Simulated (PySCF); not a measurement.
Calculation: ωB97X-D3(BJ)/def2-TZVP // PBE0-D3(BJ)/def2-TZVP in PySCF. All species are isolated molecules in the gas phase. Excitations are Tamm–Dancoff values on a coarser integration grid. The basis has no diffuse functions, so Rydberg states are missing or too high.

Reference species (SMILES): `CC1=C[SiH2]C=C1` (neutral, multiplicity 1).

| Property | Value |
|---|---|
| T1 excitation (TDA) | 2.95 eV |
| LUMO | 0.78 eV |
| brightest of the four lowest singlets (TDA) | 7.05 eV |

Changed species: `C[SiH]1C=CC=C1`.

Q: What does the change do to the T1 excitation (TDA), LUMO and brightest of the four lowest singlets (TDA)?

A: the T1 excitation (TDA) decreases by 0.09 eV, to 2.86 eV; the LUMO drops by 0.08 eV, to 0.70 eV; the brightest of the four lowest singlets (TDA) is nearly the same.
